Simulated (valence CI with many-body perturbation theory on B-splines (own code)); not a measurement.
The numbers below are computed, except where a source is named.
Th8+ in three bases

Level of theory: relativistic CI+MBPT: four valence electrons over a frozen Dirac-Fock core [Xe] 4f14 5d10, a basis of 7 s, 7 p, 7 d, 7 f, 4 g, 2 h functions for each j, with the one-electron correlation potential Σ1, the two-electron term Σ2, the three-electron term Σ3, Breit, model QED; selected CI, second order for the rest, scaled by the run's own slope (own B-spline code, finite nucleus).

No measured levels were compared; by estimate levels hold to about 250 cm⁻¹ or 0.2 % of their energy and the worst to 1 %, as in measured heavy ions of charge 2 to 7; those with d or f electrons hold less well.

The reference run has the lowest level (6s^2 6p1/2^2) J=0 and an ionisation energy of 119.158 eV. Its largest variational space holds 20000 state functions.

Levels are named by their leading jj configuration (3d3/2^4 stands for four electrons in 3d with j = 3/2), which in mixed levels can hold well under half, so a name can repeat and another be missing.

Changed runs:
A. basis 5 s, 5 p, 5 d, 5 f, 2 g
B. basis 4 s, 4 p, 4 d, 4 f

Excitation energies of the reference run in cm⁻¹, and shifts in cm⁻¹:

```csv
Level,Reference,A,B
(6s^2 6p1/2 6p3/2) J=1,73922,-70,-255
(6s^2 6p1/2 6p3/2) J=2,80726,-15,-96
(6s^2 6p3/2^2) J=2,159993,-58,-233
(5f5/2 6s^2 6p1/2) J=3,175567,+424,+1781
(6s^2 6p3/2^2) J=0,178535,+36,+221
(5f7/2 6s^2 6p1/2) J=3,185341,+435,+1694
(5f5/2 6s^2 6p1/2) J=2,186078,+570,+2057
(5f7/2 6s^2 6p1/2) J=4,187847,+574,+2123
(6s 6p1/2^2 6p3/2) J=2,219471,-112,-443
(6s 6p1/2^2 6p3/2) J=1,242127,-3.3,-45
(5f5/2 6s^2 6p3/2) J=3,256211,+364,+1637
(5f5/2 6s^2 6p3/2) J=4,260830,+402,+1781
Ionisation energy (eV),119.158,-0.031,-0.093
```

Time and hardware: 3 timed runs behind this took 2 to 3.4 min of wall time each, on one thread of Arm Neoverse N1. The hosts were shared, so the times are rough.
